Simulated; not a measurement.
## Reading a saddle point

A first-order saddle point of CH₅BFNO, closed shell, PBE0-D4/def2-TZVP, with one imaginary mode of 1570i cm⁻¹:

B1  (-0.456, 0.149, 1.330)
N2  (0.517, 0.127, 0.114)
C3  (-0.016, -0.065, -1.233)
O4  (-0.103, -0.909, 1.996)
H5  (0.671, -0.835, 0.916)
F6  (-1.384, 1.085, 1.481)
H7  (1.247, 0.830, 0.134)
H8  (0.785, -0.312, -1.931)
H9  (-0.538, 0.826, -1.589)
H10  (-0.724, -0.895, -1.218)
(Å)

Program: an electronic-structure code. Basis: def2-TZVPP and def2-QZVPP. Cores are frozen in the correlated methods. Extrapolation: Hartree–Fock as exp(−7.88 √X), correlation as X^−2.97.

(1) Which contacts change along the imaginary mode, and what lies on either side? (A judgement: the text doesn't fix the answer.)

(2) Which side is lower, and how far does the saddle lie above each? (To be estimated.)

T1 diagnostic: at most 0.014.

Answers

(1) Computed: The step is CH₅BFNO ([CH3][NH][B]([OH])[F]) → CH₅N ([CH3][NH2]) + BOF (still joined by a long B–N bond), with the molecules in contact on both sides. Shortening one way: N2–H5; lengthening the same way: B1–N2, O4–H5.
```csv
pair,one side (Å),saddle (Å),other side (Å)
N2–H5,2.59,1.26,1.02
B1–N2,1.41,1.56,1.64
O4–H5,0.96,1.33,2.45
```

(2) By the calculation: The side with B1–N2, O4–H5 short is lower by 1.219 eV; the saddle lies 2.122 eV above it and 0.903 eV above the other (CCSD(T) at an estimated basis limit (MP2 extrapolated from triple and quadruple zeta, plus CCSD(T) − MP2 in triple zeta); electronic energies).

Labels in which every atom is bracketed show which atoms are joined, not bond orders.

For scale, one of the runs: CCSD(T)/def2-TZVPP, 225 basis functions, launched by `dft run in.yaml --threads 4 --pin off --events-out ev --progress --plain --max-ram 9574MiB`. The run took 2.8 min on 4 CPU threads of an Arm Neoverse N1 (shared host), with 4 GiB of host memory at its peak.
